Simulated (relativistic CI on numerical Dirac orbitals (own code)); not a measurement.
# Calculated levels, Md67+

These numbers are calculated, not measured: Dirac-Coulomb-Breit CI, orbitals from a KLI potential per configuration, a model potential for QED, unscaled Slater integrals (own radial code, finite nucleus).

Configurations in the expansion (outside the closed core [Ar] 3d10): 4s2 4p4, 4s2 4p3 4d, 4s 4p5, 4p6, 4s2 4p3 4f, 4s 4p4 4d, 4s 4p4 4f, 4s2 4p2 4d 4f, 4s 4p3 4d2, 4p5 4d, 4p5 4f, 4p4 4d2, 4p3 4d3, 4p3 4d2 4f. Double excitations out of closed p, d and f shells are left out; levels of such configurations are missing from the list, as are those of other unlisted configurations, and high levels can miss mixing partners.

The lowest level is 4s2 4p4 3P_2, with 67 % of that term; Hund's rules for 4s2 4p4 give 3P with J = 2, in agreement.

```csv
No.,Configuration,Term,J,E (10³ cm⁻¹),%,Next component (%)
1,4s2 4p4,3P,2,0.0,67,32 1D
2,4s2 4p4,1S,0,125.4,65,34 3P
3,4p3(2P°) 4d,3D°,2,2035.4,32,29 3F°
4,4p3(2P°) 4d,3P°,0,2072.9,64,24 5D°
5,4p3(2P°) 4d,3D°,1,2087.3,35,28 3P°
6,4p3(2P°) 4d,3F°,3,2089.6,27,22 3G°
7,4p3(2P°) 4d,3F°,4,2866.2,51,24 5D°
8,4p3(2D°) 4d,3D°,2,2929.1,34,29 3P°
9,4p3(2P°) 4d,3D°,3,3060.4,46,20 1F°
10,4p3(4S°) 4d,3D°,1,3109.3,33,29 3P°
11,4s2 4p4,3P,1,4135.0,100,
12,4s2 4p4,1D,2,4186.7,67,32 3P
13,4p3(2P°) 4f,3F,3,5227.4,33,32 3G
14,4p3(2P°) 4f,3F,2,5277.7,41,22 3D
15,4p3(2P°) 4f,3G,4,5299.4,29,20 3H
16,4p3(2P°) 4f,3D,1,5308.2,59,24 5F
17,4p3(2P°) 4f,3G,5,5534.2,52,24 5F
18,4p3(4S°) 4f,3F,3,5534.9,33,32 3D
19,4p3(2P°) 4f,3F,4,5563.4,48,23 1G
20,4s 4p5,3P°,2,5600.9,93,3 4s2 4p3 4d 3P°
21,4p3(2P°) 4f,1D,2,5640.0,29,28 3D
22,4s 4p5,1P°,1,5762.6,54,31 3P°
23,4p3(2D°) 4d,3F°,2,6105.7,44,29 5D°
24,4p3(4S°) 4d,5D°,1,6108.6,43,43 3D°
25,4p3(4S°) 4d,5D°,0,6117.5,55,23 1S°
26,4p3(2D°) 4d,3G°,3,6156.2,36,28 3F°
27,4p3(2D°) 4d,3G°,4,6199.9,50,38 1G°
28,4p3(2P°) 4d,3F°,2,6286.2,69,21 1D°
29,4p3(2D°) 4d,3D°,3,6388.7,36,25 1F°
30,4p3(2D°) 4d,3D°,2,6414.5,33,29 3P°
```

Energies count from the lowest computed level; ° marks odd parity. Percentages are summed over parent terms; the parents shown are those of the largest component, closed shells are left out there.

The mean weight of the leading LS term, summed over parents, in these 30 levels is 49 %, and that of the leading jj configuration (from the same eigenvectors) 98 %, so jj coupling describes them better and the LS labels are nominal.

At this charge energies of transitions that change n are usually good to better than 1 %, and those within a shell (Δn = 0) to a few per cent.

LS names give the leading component of a level, which can be under half, so a name can repeat, a term be missing and a line seem to break the LS rules.

Run time: the calculation behind this took 4.4 s (wall time) on one thread of Arm Neoverse N1. The host was shared with other jobs, which can slow a run.
